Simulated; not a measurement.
Reactions of ClFH₄SiSn, SMILES `[F][SnH]([SiH3])[Cl]`.

Computed with an electronic-structure code on PBE0-D4/def2-TZVP structures; ΔE is electronic, products minus reactants. CCSD(T)/CBS adds triple-zeta CCSD(T) − MP2 to the extrapolated MP2 energy (def2 sets, frozen cores). This one scheme is used for every species, atoms too. DFT in def2-TZVPP. No spin–orbit coupling; open shells (•) take unrestricted orbitals. Spin–orbit coupling would lower the free atoms: a little for Cl, F, Si; strongly for Sn. def2 core potentials past Kr. For Br, Ge, Sn outer-core shells are correlated without core-valence functions, so the limit isn't a true one: a few kJ/mol of doubt a bond, and 10 to 20 or more in all where bonds break to atoms. Scalar relativity is left out up to krypton. Each species was taken in one conformer, which may not be the lowest.

```json
{"reaction": "`[F][SnH]([SiH3])[Cl]` + ethylmethylamine → `CC[N](C)[SnH]([F])[Cl]` + SiH₄", "CCSD(T)/CBS(def2) (kJ/mol)": "17"}
{"reaction": "`[F][SnH]([SiH3])[Cl]` → Cl• + F• + 4 H• + Si• + Sn•", "CCSD(T)/CBS(def2) (kJ/mol)": "2261"}
{"reaction": "`[F][SnH]([SiH3])[Cl]` + HBr → `[F][SnH]([Cl])[Br]` + SiH₄", "CCSD(T)/CBS(def2) (kJ/mol)": "?"}
{"reaction": "`[F][SnH]([SiH3])[Cl]` + `[SiH3]C[SiH2]Cl` → `[SiH3][SnH2][Cl]` + `F[SiH](Cl)C[SiH3]`", "CCSD(T)/CBS(def2) (kJ/mol)": "-84"}
{"reaction": "`[F][SnH]([SiH3])[Cl]` + `F[SiH2][O][GeH3]` → `[F][SnH]([F])[SiH3]` + `Cl[SiH2][O][GeH3]`", "CCSD(T)/CBS(def2) (kJ/mol)": "78"}
{"reaction": "`[F][SnH]([SiH3])[Cl]` + `OC[SiH2]O` → `O[CH2][SnH]([F])[Cl]` + `O[SiH2][SiH3]`", "CCSD(T)/CBS(def2) (kJ/mol)": "47"}
{"reaction": "`[F][SnH]([SiH3])[Cl]` → `[SiH3]`• + `[F][SnH][Cl]`•", "CCSD(T)/CBS(def2) (kJ/mol)": "294"}
{"reaction": "`[F][SnH]([SiH3])[Cl]` + CH₄ → `[CH3][SnH]([SiH3])[Cl]` + H–F", "CCSD(T)/CBS(def2) (kJ/mol)": "?"}
{"reaction": "`[F][SnH]([SiH3])[Cl]` → `[F][Sn][Cl]` + SiH₄", "CCSD(T)/CBS(def2) (kJ/mol)": "?"}
{"reaction": "`[F][SnH]([SiH3])[Cl]` + `NB1OCO1` → `[SiH3]B1OCO1` + `[NH2][SnH]([F])[Cl]`", "CCSD(T)/CBS(def2) (kJ/mol)": "136"}
```

(1) Fill in the missing values. (An estimate is asked.)

Largest T1 diagnostic: 0.017, for `[F][SnH][Cl]`•.

## Answers

(1) The calculation gave: `[F][SnH]([SiH3])[Cl]` + HBr → `[F][SnH]([Cl])[Br]` + SiH₄: -67.4 kJ/mol; `[F][SnH]([SiH3])[Cl]` + CH₄ → `[CH3][SnH]([SiH3])[Cl]` + H–F: +70.1 kJ/mol; `[F][SnH]([SiH3])[Cl]` → `[F][Sn][Cl]` + SiH₄: -13.6 kJ/mol.

Wall-clock times of runs on species here (2 to 16 atoms): PBE0-D4/def2-TZVPP single point (24 runs), 0.15 to 7.5 s each on 2 to 4 threads, plus one NVIDIA H100 GPU for one of the runs; PBE0-D4/def2-TZVP relaxation (24 runs), 0.76 s to 5.7 min each on 2 to 4 threads, plus one NVIDIA H100 GPU for one of the runs; CCSD(T)/def2-TZVPP single point (24 runs), 0.25 s to 4.6 min each on 2 to 4 threads, plus one NVIDIA H100 GPU for 3 of the runs; PBE0-D4/def2-TZVP vibrational analysis (21 runs), 1.2 s to 7.6 min each on 2 to 4 threads, plus one NVIDIA H100 GPU for one of the runs. They ran on various AMD EPYC, Arm Neoverse and Intel Xeon processors (where recorded). Some hosts and some GPUs were shared with other jobs. The program was a development build.
